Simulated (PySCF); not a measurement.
## NMR parameters of [NiMe(CO)3]-

[NiMe(CO)3]-, [C4H3NiO3]-.

Geometry (Å), atoms numbered from 1 in this order:
```xyz
11

Ni    0.012   -0.001   -0.613
C     0.013   -0.028    1.419
H    -1.016    0.004    1.821
H     0.561    0.836    1.835
H     0.493   -0.945    1.807
C     1.738   -0.005   -0.970
O     2.891   -0.008   -1.087
C    -0.845    1.500   -0.957
O    -1.418    2.500   -1.079
C    -0.869   -1.477   -0.997
O    -1.462   -2.461   -1.148
```

Total charge -1.

GIAO calculations in PySCF 2.14.0 with density-fitted response routines on the PBE0-D3(BJ)/def2-SVP structure: isolated species, non-relativistic, equivalent atoms averaged; basis pcSseg-1 (pcSseg-2 on Ni).

(1) Give the isotropic shieldings (ppm) with B3LYP, PBE, PBE0.

(2) And the chemical shifts, against references computed in the same way?

(3) Which part of the shielding of Ni1 depends on the functional?

(4) What couplings does PBE/pcJ-1 (pcSseg-1 on Ni) (without the spin–dipole term) give?

Answers

(1) 
```
             atoms                        environment  B3LYP    PBE   PBE0
               Ni1                   Ni bonded to 4 C  -1958  -1590  -1985
         O7/O9/O11                 oxygen bonded to C  -71.9  -62.6  -70.1
         C6/C8/C10             carbon bonded to Ni, O  -49.8  -37.0  -44.7
                C2           carbon bonded to Ni, 3 H  196.6  193.3  203.0
          H3/H4/H5  hydrogen on a carbon bonded to Ni  32.09  31.71  32.03
HOMO–LUMO gap (eV)                                  –   4.75   3.32   5.19
```

(2) 
```
    atoms  nucleus, reference  B3LYP    PBE   PBE0
O7/O9/O11            ¹⁷O, H2O  405.9  397.2  404.7
C6/C8/C10            ¹³C, TMS  229.0  217.0  229.1
       C2            ¹³C, TMS  -17.3  -13.3  -18.6
 H3/H4/H5             ¹H, TMS  -0.71  -0.51  -0.77
```

(3) Diamagnetic: B3LYP 2290, PBE 2290, PBE0 2291 ppm; paramagnetic: B3LYP -4248, PBE -3880, PBE0 -4276 ppm. The diamagnetic part, set mainly by inner electrons, hardly moves; the paramagnetic part goes with low-lying magnetically allowed excitations and carries the spread.

(4) ¹J(C2,H3) = 119.0, ¹J(C6,O7) = 36.5, ²J(H3,H4) = -8.6, ²J(C6,C8) = 5.1, ²J(C2,C6) = -2.0, ³J(H3,C6) = 2.6 Hz (averaged over equivalent pairs; isotopes ¹³C, ¹H, ¹⁷O).

Unscaled 17O shifts of doubly bonded oxygen tend to come out too high, by tens of ppm or more. Experimental scales use liquid or dissolved standards, which lie at an offset from isolated H2O (liquid H2O: subtract about 36 ppm).

Wall time of the runs with 11 atoms in the input: B3LYP/pcSseg-1 Ni:pcSseg-2 NMR shielding, 33 s; PBE0/pcSseg-1 Ni:pcSseg-2 NMR shielding, 42 s; PBE/pcJ-1 Ni:pcSseg-1 indirect spin-spin coupling, 46 s; PBE/pcSseg-1 Ni:pcSseg-2 NMR shielding, 86 s. They ran on one thread of Arm Neoverse V2. Each time covers all that its run computed. The hosts were shared with other jobs, which can slow a run.
